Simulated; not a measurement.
## Molecular dynamics of C$_{2}$H$_{8}$AlCl

The input (input.yaml):

```yaml
crystal:
  periodic: [false, false, false]
  atoms:
    - { symbol: Al, position_ang: [0.019187, 0.602496, -0.327361] }
    - { symbol: Cl, position_ang: [0.010446, 0.094317, 2.281513] }
    - { symbol: C, position_ang: [1.764642, -0.043022, -0.934497] }
    - { symbol: H, position_ang: [1.806362, -1.139469, -0.938416] }
    - { symbol: H, position_ang: [1.974005, 0.28837, -1.961367] }
    - { symbol: H, position_ang: [2.583845, 0.319053, -0.303028] }
    - { symbol: C, position_ang: [-1.748378, 0.027566, -0.942117] }
    - { symbol: H, position_ang: [-1.842521, -1.065646, -0.932456] }
    - { symbol: H, position_ang: [-2.556, 0.437506, -0.324532] }
    - { symbol: H, position_ang: [-1.930654, 0.355113, -1.975428] }
    - { symbol: H, position_ang: [0.043062, 2.062916, 0.464021] }
    - { symbol: H, position_ang: [0.030403, 1.325798, 1.627169] }
basis:
  gaussian: { orbitals: "6-31G*" }
hamiltonian:
  xc: b3lyp
  dispersion: d4
md:
  timestep: 0.5
  n_steps: 200
  ensemble: nve
  temperature: 100.0
  initial_velocities: maxwell_boltzmann
  seed: 10388
```

Run as:

```bash
$ dft run input.yaml --threads 2 --pin off --max-ram 3072MiB --backend cpu --events-out ev --progress --plain --runs-dir out
```

It starts at the highest image of a converged band, a first-order saddle point between two minima.

Output, in part (one step line in 3, the closing report, with atoms numbered from 0):

```
md step     0: t =     0.00 fs  T =   100.0 K  F+E_penalty+E_count = -21324.80690662 eV  E_kin = 0.129260 eV  conserved = -21324.67764662 eV  (25 SCF iters)
md step     3: t =     1.50 fs  T =    62.3 K  F+E_penalty+E_count = -21324.75726918 eV  E_kin = 0.080571 eV  conserved = -21324.67669863 eV  (22 SCF iters)
md step     6: t =     3.00 fs  T =    41.0 K  F+E_penalty+E_count = -21324.72912100 eV  E_kin = 0.052983 eV  conserved = -21324.67613819 eV  (22 SCF iters)
md step     9: t =     4.50 fs  T =    78.4 K  F+E_penalty+E_count = -21324.77883847 eV  E_kin = 0.101335 eV  conserved = -21324.67750393 eV  (25 SCF iters)
md step    12: t =     6.00 fs  T =    64.8 K  F+E_penalty+E_count = -21324.76075291 eV  E_kin = 0.083724 eV  conserved = -21324.67702891 eV  (25 SCF iters)
md step    15: t =     7.50 fs  T =    27.5 K  F+E_penalty+E_count = -21324.71176798 eV  E_kin = 0.035583 eV  conserved = -21324.67618534 eV  (23 SCF iters)
md step    18: t =     9.00 fs  T =    43.6 K  F+E_penalty+E_count = -21324.73286338 eV  E_kin = 0.056346 eV  conserved = -21324.67651742 eV  (23 SCF iters)
md step    21: t =    10.50 fs  T =    81.4 K  F+E_penalty+E_count = -21324.78266494 eV  E_kin = 0.105154 eV  conserved = -21324.67751046 eV  (25 SCF iters)
md step    24: t =    12.00 fs  T =    57.1 K  F+E_penalty+E_count = -21324.75076903 eV  E_kin = 0.073766 eV  conserved = -21324.67700285 eV  (24 SCF iters)
md step    27: t =    13.50 fs  T =    25.3 K  F+E_penalty+E_count = -21324.70871520 eV  E_kin = 0.032729 eV  conserved = -21324.67598614 eV  (22 SCF iters)
md step    30: t =    15.00 fs  T =    62.5 K  F+E_penalty+E_count = -21324.75807862 eV  E_kin = 0.080744 eV  conserved = -21324.67733421 eV  (22 SCF iters)
md step    33: t =    16.50 fs  T =    64.6 K  F+E_penalty+E_count = -21324.76074681 eV  E_kin = 0.083509 eV  conserved = -21324.67723798 eV  (24 SCF iters)
md step    36: t =    18.00 fs  T =    25.9 K  F+E_penalty+E_count = -21324.70973179 eV  E_kin = 0.033452 eV  conserved = -21324.67627972 eV  (23 SCF iters)
md step    39: t =    19.50 fs  T =    31.4 K  F+E_penalty+E_count = -21324.71689126 eV  E_kin = 0.040563 eV  conserved = -21324.67632818 eV  (23 SCF iters)
md step    42: t =    21.00 fs  T =    76.5 K  F+E_penalty+E_count = -21324.77621930 eV  E_kin = 0.098905 eV  conserved = -21324.67731402 eV  (25 SCF iters)
md step    45: t =    22.50 fs  T =    73.6 K  F+E_penalty+E_count = -21324.77253129 eV  E_kin = 0.095191 eV  conserved = -21324.67734048 eV  (24 SCF iters)
md step    48: t =    24.00 fs  T =    35.3 K  F+E_penalty+E_count = -21324.72166854 eV  E_kin = 0.045685 eV  conserved = -21324.67598360 eV  (23 SCF iters)
md step    51: t =    25.50 fs  T =    66.0 K  F+E_penalty+E_count = -21324.76235079 eV  E_kin = 0.085282 eV  conserved = -21324.67706884 eV  (23 SCF iters)
md step    54: t =    27.00 fs  T =    84.9 K  F+E_penalty+E_count = -21324.78725182 eV  E_kin = 0.109800 eV  conserved = -21324.67745139 eV  (25 SCF iters)
md step    57: t =    28.50 fs  T =    47.8 K  F+E_penalty+E_count = -21324.73816154 eV  E_kin = 0.061723 eV  conserved = -21324.67643827 eV  (23 SCF iters)
md step    60: t =    30.00 fs  T =    39.8 K  F+E_penalty+E_count = -21324.72774655 eV  E_kin = 0.051492 eV  conserved = -21324.67625502 eV  (22 SCF iters)
md step    63: t =    31.50 fs  T =    79.4 K  F+E_penalty+E_count = -21324.77978626 eV  E_kin = 0.102647 eV  conserved = -21324.67713961 eV  (22 SCF iters)
md step    66: t =    33.00 fs  T =    85.9 K  F+E_penalty+E_count = -21324.78854683 eV  E_kin = 0.111086 eV  conserved = -21324.67746107 eV  (25 SCF iters)
md step    69: t =    34.50 fs  T =    45.2 K  F+E_penalty+E_count = -21324.73450451 eV  E_kin = 0.058396 eV  conserved = -21324.67610808 eV  (23 SCF iters)
md step    72: t =    36.00 fs  T =    64.4 K  F+E_penalty+E_count = -21324.76004998 eV  E_kin = 0.083232 eV  conserved = -21324.67681839 eV  (23 SCF iters)
md step    75: t =    37.50 fs  T =    91.2 K  F+E_penalty+E_count = -21324.79546947 eV  E_kin = 0.117936 eV  conserved = -21324.67753334 eV  (25 SCF iters)
md step    78: t =    39.00 fs  T =    57.6 K  F+E_penalty+E_count = -21324.75100072 eV  E_kin = 0.074439 eV  conserved = -21324.67656178 eV  (22 SCF iters)
md step    81: t =    40.50 fs  T =    41.6 K  F+E_penalty+E_count = -21324.72994819 eV  E_kin = 0.053742 eV  conserved = -21324.67620645 eV  (22 SCF iters)
md step    84: t =    42.00 fs  T =    77.8 K  F+E_penalty+E_count = -21324.77749996 eV  E_kin = 0.100523 eV  conserved = -21324.67697652 eV  (22 SCF iters)
md step    87: t =    43.50 fs  T =    94.7 K  F+E_penalty+E_count = -21324.79995488 eV  E_kin = 0.122419 eV  conserved = -21324.67753614 eV  (25 SCF iters)
md step    90: t =    45.00 fs  T =    55.4 K  F+E_penalty+E_count = -21324.74793939 eV  E_kin = 0.071647 eV  conserved = -21324.67629199 eV  (23 SCF iters)
md step    93: t =    46.50 fs  T =    64.2 K  F+E_penalty+E_count = -21324.75953483 eV  E_kin = 0.083013 eV  conserved = -21324.67652147 eV  (22 SCF iters)
md step    96: t =    48.00 fs  T =   103.3 K  F+E_penalty+E_count = -21324.81107985 eV  E_kin = 0.133470 eV  conserved = -21324.67761025 eV  (25 SCF iters)
md step    99: t =    49.50 fs  T =    79.1 K  F+E_penalty+E_count = -21324.77900574 eV  E_kin = 0.102281 eV  conserved = -21324.67672517 eV  (22 SCF iters)
md step   102: t =    51.00 fs  T =    58.5 K  F+E_penalty+E_count = -21324.75177668 eV  E_kin = 0.075619 eV  conserved = -21324.67615756 eV  (23 SCF iters)
md step   105: t =    52.50 fs  T =    94.7 K  F+E_penalty+E_count = -21324.79930904 eV  E_kin = 0.122460 eV  conserved = -21324.67684879 eV  (22 SCF iters)
md step   108: t =    54.00 fs  T =   123.9 K  F+E_penalty+E_count = -21324.83772651 eV  E_kin = 0.160155 eV  conserved = -21324.67757133 eV  (25 SCF iters)
md step   111: t =    55.50 fs  T =    90.8 K  F+E_penalty+E_count = -21324.79387269 eV  E_kin = 0.117350 eV  conserved = -21324.67652279 eV  (23 SCF iters)
md step   114: t =    57.00 fs  T =    87.6 K  F+E_penalty+E_count = -21324.78952731 eV  E_kin = 0.113204 eV  conserved = -21324.67632286 eV  (23 SCF iters)
md step   117: t =    58.50 fs  T =   128.3 K  F+E_penalty+E_count = -21324.84336360 eV  E_kin = 0.165787 eV  conserved = -21324.67757680 eV  (24 SCF iters)
md step   120: t =    60.00 fs  T =   110.2 K  F+E_penalty+E_count = -21324.81928595 eV  E_kin = 0.142381 eV  conserved = -21324.67690484 eV  (25 SCF iters)
md step   123: t =    61.50 fs  T =    79.5 K  F+E_penalty+E_count = -21324.77897935 eV  E_kin = 0.102800 eV  conserved = -21324.67617907 eV  (23 SCF iters)
md step   126: t =    63.00 fs  T =   103.5 K  F+E_penalty+E_count = -21324.81043498 eV  E_kin = 0.133771 eV  conserved = -21324.67666411 eV  (22 SCF iters)
md step   129: t =    64.50 fs  T =   137.3 K  F+E_penalty+E_count = -21324.85500458 eV  E_kin = 0.177507 eV  conserved = -21324.67749733 eV  (25 SCF iters)
md step   132: t =    66.00 fs  T =   111.7 K  F+E_penalty+E_count = -21324.82117756 eV  E_kin = 0.144337 eV  conserved = -21324.67684081 eV  (25 SCF iters)
md step   135: t =    67.50 fs  T =    91.0 K  F+E_penalty+E_count = -21324.79372811 eV  E_kin = 0.117588 eV  conserved = -21324.67614038 eV  (22 SCF iters)
md step   138: t =    69.00 fs  T =   126.4 K  F+E_penalty+E_count = -21324.84088945 eV  E_kin = 0.163441 eV  conserved = -21324.67744879 eV  (25 SCF iters)
md step   141: t =    70.50 fs  T =   116.2 K  F+E_penalty+E_count = -21324.82725762 eV  E_kin = 0.150139 eV  conserved = -21324.67711851 eV  (25 SCF iters)
md step   144: t =    72.00 fs  T =    76.4 K  F+E_penalty+E_count = -21324.77502564 eV  E_kin = 0.098790 eV  conserved = -21324.67623608 eV  (23 SCF iters)
md step   147: t =    73.50 fs  T =    86.3 K  F+E_penalty+E_count = -21324.78805133 eV  E_kin = 0.111556 eV  conserved = -21324.67649514 eV  (22 SCF iters)
md step   150: t =    75.00 fs  T =   122.8 K  F+E_penalty+E_count = -21324.83602944 eV  E_kin = 0.158669 eV  conserved = -21324.67736048 eV  (25 SCF iters)
md step   153: t =    76.50 fs  T =   110.1 K  F+E_penalty+E_count = -21324.81938024 eV  E_kin = 0.142306 eV  conserved = -21324.67707461 eV  (25 SCF iters)
md step   156: t =    78.00 fs  T =    83.7 K  F+E_penalty+E_count = -21324.78430615 eV  E_kin = 0.108222 eV  conserved = -21324.67608391 eV  (23 SCF iters)
md step   159: t =    79.50 fs  T =   117.9 K  F+E_penalty+E_count = -21324.82961623 eV  E_kin = 0.152360 eV  conserved = -21324.67725607 eV  (22 SCF iters)
md step   162: t =    81.00 fs  T =   123.0 K  F+E_penalty+E_count = -21324.83631173 eV  E_kin = 0.159015 eV  conserved = -21324.67729661 eV  (24 SCF iters)
md step   165: t =    82.50 fs  T =    84.2 K  F+E_penalty+E_count = -21324.78514854 eV  E_kin = 0.108775 eV  conserved = -21324.67637353 eV  (21 SCF iters)
md step   168: t =    84.00 fs  T =    81.2 K  F+E_penalty+E_count = -21324.78133044 eV  E_kin = 0.104941 eV  conserved = -21324.67638934 eV  (22 SCF iters)
md step   171: t =    85.50 fs  T =   114.9 K  F+E_penalty+E_count = -21324.82563526 eV  E_kin = 0.148488 eV  conserved = -21324.67714684 eV  (22 SCF iters)
md step   174: t =    87.00 fs  T =   116.0 K  F+E_penalty+E_count = -21324.82716164 eV  E_kin = 0.149898 eV  conserved = -21324.67726403 eV  (25 SCF iters)
md step   177: t =    88.50 fs  T =    85.8 K  F+E_penalty+E_count = -21324.78703915 eV  E_kin = 0.110866 eV  conserved = -21324.67617325 eV  (23 SCF iters)
md step   180: t =    90.00 fs  T =   109.6 K  F+E_penalty+E_count = -21324.81865974 eV  E_kin = 0.141709 eV  conserved = -21324.67695069 eV  (22 SCF iters)
md step   183: t =    91.50 fs  T =   128.3 K  F+E_penalty+E_count = -21324.84324509 eV  E_kin = 0.165782 eV  conserved = -21324.67746300 eV  (25 SCF iters)
md step   186: t =    93.00 fs  T =    91.8 K  F+E_penalty+E_count = -21324.79515850 eV  E_kin = 0.118618 eV  conserved = -21324.67654088 eV  (22 SCF iters)
md step   189: t =    94.50 fs  T =    75.4 K  F+E_penalty+E_count = -21324.77384644 eV  E_kin = 0.097508 eV  conserved = -21324.67633866 eV  (22 SCF iters)
md step   192: t =    96.00 fs  T =   100.7 K  F+E_penalty+E_count = -21324.80714400 eV  E_kin = 0.130131 eV  conserved = -21324.67701334 eV  (21 SCF iters)
md step   195: t =    97.50 fs  T =   105.2 K  F+E_penalty+E_count = -21324.81327178 eV  E_kin = 0.135946 eV  conserved = -21324.67732576 eV  (25 SCF iters)
md step   198: t =    99.00 fs  T =    71.2 K  F+E_penalty+E_count = -21324.76831778 eV  E_kin = 0.092023 eV  conserved = -21324.67629452 eV  (23 SCF iters)
md step   200: t =   100.00 fs  T =    71.8 K  F+E_penalty+E_count = -21324.76909785 eV  E_kin = 0.092808 eV  conserved = -21324.67628998 eV  (25 SCF iters)
Total energy: -21324.76936634 eV, -783.6708197653 hartree
Atom 0 at     0.041566     0.808332    -0.542980 Å, force    -0.143168     0.062758     0.133761 eV/Å
Atom 1 at    -0.000449     0.044988     2.417004 Å, force    -0.009870     0.153925     0.023066 eV/Å
Atom 2 at     1.682003    -0.167448    -0.950175 Å, force     0.036936     0.120831     0.008945 eV/Å
Atom 3 at     1.542543    -1.231366    -0.708699 Å, force     0.170733     0.080691    -0.043143 eV/Å
Atom 4 at     1.866965    -0.096406    -2.034258 Å, force     0.109092    -0.086222     0.090931 eV/Å
Atom 5 at     2.564007     0.221914    -0.426329 Å, force     0.025132    -0.152530    -0.085095 eV/Å
Atom 6 at    -1.651380    -0.091490    -0.930635 Å, force    -0.998269     2.238891     0.130894 eV/Å
Atom 7 at    -1.549408    -1.121464    -1.071791 Å, force     0.198082    -1.939819    -0.307071 eV/Å
Atom 8 at    -2.365928     0.063881    -0.093566 Å, force     0.207641    -0.063299    -0.314377 eV/Å
Atom 9 at    -2.159237     0.330154    -1.836619 Å, force     0.325007    -0.249157     0.502485 eV/Å
Atom 10 at     0.019910     2.348824    -0.101090 Å, force     0.048511    -0.022119    -0.004909 eV/Å
Atom 11 at    -0.197309     1.194491     2.984827 Å, force     0.030175    -0.143950    -0.135487 eV/Å
Dipole moment:    -0.034525     0.097891     0.321697 e Å
```

All steps were run. The conserved energy stayed within 0.14 meV per atom of its start (net change 0.11 meV per atom), so the integration is sound. A run of 0.1 ps of so small a system gives no equilibrium averages. The orbitals stay closed-shell, which can raise the energy where a bond breaks towards radicals; this wasn't checked here.

The step under study would form Al1–H11, Cl2–H12 and break Al1–Cl2, H11–H12. These pairs go: Al1–H11 1.66 → 1.60 Å, Cl2–H12 1.39 → 1.30 Å, Al1–Cl2 2.66 → 3.06 Å, H11–H12 1.38 → 3.30 Å. In the last frame they stand as after the step (other bonds may differ from the relaxed reactants and products). It ends as C2H7Al + ClH. Pairs count as bonded within 1.25 times the sum of covalent radii (0.12 Å more for H–H).

Last frame:

```xyz
12
Properties=species:S:1:pos:R:3
Al 0.042 0.808 -0.543
Cl 0.000 0.045 2.417
C 1.682 -0.167 -0.950
H 1.542 -1.231 -0.709
H 1.867 -0.096 -2.034
H 2.564 0.222 -0.426
C -1.651 -0.091 -0.931
H -1.549 -1.121 -1.072
H -2.366 0.064 -0.094
H -2.159 0.330 -1.837
H 0.020 2.349 -0.101
H -0.197 1.194 2.985
```

Time of the run: 17 min on 2 threads of Intel(R) Xeon(R) Processor @ 2.50GHz (Skylake/Cascade Lake), with other jobs on the host, peak memory 0.19 GiB.
